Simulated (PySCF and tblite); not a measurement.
The numbers below are computed, except where a source is named.
C9H8O3S2, numbered as in [CH3:1][O:2][C:3](=[O:4])[c:5]1[cH:6][s:7][c:8]2[cH:9][c:10]([O:11][CH3:12])[s:13][c:14]12.

Level: CAM-B3LYP-D3(BJ)/6-31G*//GFN2-xTB, thermal terms from GFN2-xTB, symmetry numbers and mirror pairs counted. Conformers within 2.5 kcal/mol (GFN2-xTB free energy) were kept, 4 at most. Programs: PySCF with density fitting and tblite.

Torsions listed: C1–O2–C3–O4, O2–C3–C5–C6, S13–C10–O11–C12.

```csv
conformer,shape,symmetry,dipole D
1,"0°, 180°, 180°",Cs,3.11
2,"0°, 0°, 0°",Cs,0.58
3,"0°, 0°, 180°",Cs,2.34
4,"0°, 180°, 0°",Cs,3.15
```

Q: Which of these conformers is the most populated at 298.15 K, and with what share?

A: Conformer 3, about 55 %. The lead over the next is within the error of the method.

Q: Give the DFT energies and free energies relative to the lowest, and all weights.

A: 
```
conformer           shape  E(DFT) kcal/mol  G(298.15 K) kcal/mol  weight %
        1  0°, 180°, 180°             0.23                  0.29      33.9
        2      0°, 0°, 0°             1.22                  1.15       7.9
        3    0°, 0°, 180°             0.00                  0.00      55.4
        4    0°, 180°, 0°             1.78                  1.76       2.9
```

Q: How does its share change from 250 K to 350 K?

A: From 59 % to 52 %; the mixing entropy goes from 1.81 to 2.12 cal/(mol K).

The minima are those of GFN2-xTB; planar forms about aryl–S or allylic bonds may be saddles in DFT.


Conformer gaps in 6-31G* on xTB geometries can be 2 kcal/mol off for S=O, P=O and other polar bonds.

The run behind this (22 atoms in its input) took 6.4 min of wall time on one thread of Arm Neoverse V1. The host was shared with other jobs, which can slow a run.
